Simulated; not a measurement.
Values are calculated unless marked as measured or tabulated.
All-electron atom: the scandium ion Sc+ in [Ne] 3s2 3p5.5 3d1 4s1.5 (fractional occupations, a model configuration).

Code: a radial shooting solver on a logarithmic mesh with Libxc functionals. Model: non-relativistic Kohn-Sham, TPSS, spin-polarised, spherical densities, point nucleus; open shells are filled with parallel spins first; meta-GGA in the generalised Kohn-Sham scheme.

Energy parts (eV):
total: -20675.318
kinetic: 20656.245
electron-nucleus: -48732.637
Hartree: 8450.863
exchange-correlation: -1049.789

Orbitals (lengths in bohr, moments of r in powers of bohr; <r^-3> diverges for s and p1/2):
\begin{tabular}{lrrr}
orbital & occ. & eigenvalue (eV) & <r^-3> \\ \hline
1s up & 1 & -4394.482 & - \\
1s down & 1 & -4394.296 & - \\
2s up & 1 & -483.7467 & - \\
2s down & 1 & -483.3386 & - \\
2p up & 3 & -400.5346 & 218.3 \\
2p down & 3 & -400.1020 & 218.4 \\
3s up & 1 & -66.4409 & - \\
3s down & 1 & -64.6447 & - \\
3p up & 3 & -44.9837 & 24.72 \\
3p down & 2.5 & -43.2070 & 24.59 \\
3d up & 1 & -13.2314 & 1.738 \\
3d down & 0 & -11.6329 & 1.698 \\
4s up & 1 & -10.9401 & - \\
4s down & 0.5 & -9.8894 & - \\
4p up & 0 & -7.2068 & 2.131 \\
4p down & 0 & -6.3851 & 1.873 \\
\end{tabular}

The highest occupied level is 4s down at -9.889 eV. The configuration is held as typed, so some empty levels lie below it. The electron density at the nucleus is 6191 e/bohr^3. Summed over all electrons, <r^2> = 33.26 bohr^2, which gives a Langevin (diamagnetic) susceptibility term of -26.3 x 10^-6 cm^3/mol.

Cost: the run behind this took 0.19 s on one thread (processor not recorded).
